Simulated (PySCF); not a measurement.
PySCF was given this input:
```python
from pyscf import gto, scf, dft

mol = gto.M(
    atom='''
As   -0.00081235   -0.00009111    0.04565690
H    -0.80100351   -1.13200543   -0.51889760
H    -0.56717943    1.26907846   -0.50994607
H     1.39499045   -0.13406654   -0.47783411
''',
    basis='def2-tzvp',
    charge=1,
    spin=1,
    verbose=4,
)

mf = dft.UKS(mol)
mf.xc = 'b3lyp5'
mf = mf.density_fit(auxbasis='def2-universal-jkfit')
mf.kernel()
```

Question: What does this run give for the HOMO energy, nuclear repulsion energy, number of basis functions, Mulliken (on the basis functions themselves) charges in atom order?

Answer: 
The HOMO energy is -15.42 eV and the nuclear repulsion energy is 35.6596 Eh. The number of basis functions comes out as 66 and the Mulliken (on the basis functions themselves) charges in atom order is As1 0.38, H2 0.21, H3 0.21, H4 0.21.

These values belong to the state on which the SCF converged, which isn't shown to be the lowest.
